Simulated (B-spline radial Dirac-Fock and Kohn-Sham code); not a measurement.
## Binding energies of Cm⁶⁺

System: curium as Cm⁶⁺, [Rn] 5f4, inside a Watson sphere of charge -6 and radius 1.8 Å (a model of the Madelung potential; inside it an electron's potential energy is raised by 48.0 eV); nuclear rms radius 5.8153 fm (A = 247).

Input of the calculation (task.json; shells as n, l, electrons):

```json
{"items": [{
  "Z": 96,
  "q": 6,
  "cfg": [[1, 0, 2], [2, 0, 2], [2, 1, 6], [3, 0, 2], [3, 1, 6], [3, 2, 10], [4, 0, 2], [4, 1, 6], [4, 2, 10], [4, 3, 14], [5, 0, 2], [5, 1, 6], [5, 2, 10], [5, 3, 4], [6, 0, 2], [6, 1, 6]],
  "A": 247,
  "rrms": 5.8153,
  "watson": [-6, 1.8],
  "do": ["binding"]
}]}
```

Command: `python xray_run.py task.json out`

Model: Dirac-Fock ΔSCF + Breit + QED. Program: an atomic code on a B-spline grid. Electron correlation is not included. Energies are counted from the vacuum level.

All terms are in eV, carry their sign (relaxation lowers the binding energy) and add up to the binding energy; ⟨r⟩ is the mean radius of the orbital in the initial state.

```tsv
subshell	−ε (Koopmans)	relaxation	Gaunt	retardation	QED	binding energy	⟨r⟩ (bohr)
1s	129236.7	-106.45	-617.56	60.05	-298.45	128274.3	0.013
2s	24762.2	-62.74	-76.79	6.07	-50.77	24578.0	0.053
2p1/2	23889.0	-68.92	-129.01	11.86	-5.04	23697.9	0.043
2p3/2	19145.0	-61.92	-79.83	19.48	-6.86	19015.9	0.053
3s	6453.6	-34.73	-15.45	1.24	-11.92	6392.8	0.138
3p1/2	6056.0	-36.46	-25.85	1.91	-1.54	5994.0	0.129
3p3/2	4940.1	-32.61	-15.46	3.99	-1.86	4894.1	0.148
3d3/2	4320.2	-36.51	-11.48	1.13	0.82	4274.1	0.128
3d5/2	4101.0	-35.27	-8.06	1.24	0.28	4059.2	0.134
4s	1760.3	-15.39	-3.60	0.29	-3.20	1738.4	0.298
4p1/2	1577.3	-15.61	-6.14	0.42	-0.33	1555.7	0.296
4p3/2	1276.5	-13.63	-3.28	0.97	-0.43	1260.1	0.332
4d3/2	986.4	-14.01	-1.90	0.15	0.26	970.9	0.328
4d5/2	931.5	-13.44	-1.08	0.18	0.12	917.3	0.338
4f5/2	549.0	-14.46	0.07	-0.11	0.24	534.7	0.324
4f7/2	534.4	-14.16	0.44	-0.11	0.19	520.7	0.330
5s	441.6	-5.47	-0.79	0.05	-0.81	434.5	0.616
5p1/2	365.5	-5.23	-1.34	0.08	-0.05	358.9	0.637
5p3/2	290.5	-4.32	-0.63	0.21	-0.08	285.7	0.711
5d3/2	174.9	-3.74	-0.22	0.01	0.08	171.0	0.783
5d5/2	163.3	-3.49	-0.05	0.02	0.05	159.8	0.808
5f	40.98	-1.97	0.17	-0.03	0.05	39.20	1.070
6s	90.81	-0.89	-0.16	0.01	-0.19	89.58	1.301
6p1/2	63.67	-0.81	-0.26	0.01	-0.01	62.60	1.400
6p3/2	47.61	-0.55	-0.11	0.04	-0.01	46.98	1.570
```

For the deepest level, K (1s), the Breit terms make up -0.435 % of the binding energy, QED -0.233 % and orbital relaxation -0.083 %.

Spin-orbit splittings: 2p 4682.1 eV, 3p 1099.9 eV, 3d 214.9 eV, 4p 295.6 eV, 4d 53.56 eV, 4f 13.97 eV, 5p 73.28 eV, 5d 11.24 eV.
